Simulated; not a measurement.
Polarisability of the nobelium ion No2+, [Rn] 5f14, at imaginary frequency. All-electron calculation, scalar-relativistic Kohn-Sham, PBE, spin-polarised, spherical densities, finite nucleus; Fermi nuclear charge, rms radius 5.9 fm (estimated from 0.836 A^(1/3) + 0.57 fm). Program: a radial shooting solver on a logarithmic mesh with Libxc functionals. Response by self-consistent Sternheimer equations with the Hartree and adiabatic LDA kernel, the relativistic mass of each level held fixed and spin-orbit coupling left out.

| w (hartree) | alpha1(iw) (bohr^3) | alpha2(iw) (bohr^5) |
|---|---|---|
| 0.00266 | 8.739 | 22.29 |
| 0.0143 | 8.734 | 22.29 |
| 0.0360 | 8.708 | 22.25 |
| 0.0697 | 8.627 | 22.13 |
| 0.118 | 8.436 | 21.83 |
| 0.186 | 8.077 | 21.23 |
| 0.280 | 7.519 | 20.20 |
| 0.413 | 6.786 | 18.64 |
| 0.605 | 5.905 | 16.51 |
| 0.892 | 4.859 | 13.80 |
| 1.35 | 3.651 | 10.52 |
| 2.12 | 2.403 | 6.930 |
| 3.59 | 1.311 | 3.655 |
| 6.94 | 0.5267 | 1.370 |
| 17.5 | 0.1199 | 0.2775 |

Static values: alpha1 = 8.739 bohr^3 (1.295 angstrom^3; uncoupled 21.02), alpha2 = 22.29 bohr^5, alpha3 = 260.6 bohr^7. C6 = 62.11, C8 = 852.4, triple-dipole C9 = 351.8 atomic units. One-pole (London) frequency 4 C6 / (3 alpha1^2) = 1.084 hartree, against 0.770 for minus the highest occupied eigenvalue.

Cost: the calculation behind this took 4.4 s of wall time on one thread (processor not recorded).
